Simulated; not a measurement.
```yaml
crystal:
  periodic: [false, false, false]
  atoms:
    - {symbol: F, position_ang: [1.584756, -0.687081, 0.856401]}
    - {symbol: C, position_ang: [1.213907, -0.573526, -0.411856]}
    - {symbol: F, position_ang: [0.569141, -1.683423, -0.745418]}
    - {symbol: F, position_ang: [2.306602, -0.476426, -1.165042]}
    - {symbol: S, position_ang: [0.253694, 0.936008, -0.741957]}
    - {symbol: C, position_ang: [-1.173998, 0.641492, 0.346466]}
    - {symbol: F, position_ang: [-1.856661, -0.449224, 0.025232]}
    - {symbol: F, position_ang: [-1.967830, 1.698224, 0.192039]}
    - {symbol: F, position_ang: [-0.841211, 0.547657, 1.626834]}
basis:
  gaussian: {orbitals: def2-mTZVPP}
hamiltonian: {xc: {name: HF}}
correlation: {active_space: {window: {electrons: 6, orbitals: 2}}}
scf: {lower_state_search: off}
```

```sh
$ dft run in.yaml --threads 2 --pin off --events-out ev --progress --plain --max-ram 32768MiB --backend cpu
```

(1) How does the program answer? (An estimate is asked.)

## Answers

(1) The program gave: The run stopped with an error.
```
Functional definition: HF
1841 factors; integrals over basis functions are off by at most 1.1e-3 eV
mean field evaluation 1: about -29113.6162 eV, gradient 6.2e1 eV
mean field evaluation 2: about -29113.6837 eV, gradient 6.2e1 eV
mean field evaluation 4: about -29120.7318 eV, gradient 4.3e0 eV
mean field evaluation 8: about -29120.8180 eV, gradient 9.6e-2 eV
mean field -29120.81803055 eV, -1070.1703238233 hartree, gradient 2.8e-6 eV, S^2 0.000000; 0 other end points of the search recorded, 0 dependent functions left out
reference -29120.81803055 eV, -1070.1703238233 hartree; 41, 41 occupied and 168, 168 virtual orbitals, 1841 factors
Error: 6 electrons in 2 orbitals form no window around the highest filled level of the reference
```

The run that failed lasted 4 s of wall time on 2 threads of AMD EPYC 7R13. The host was shared, and the program was a development build.
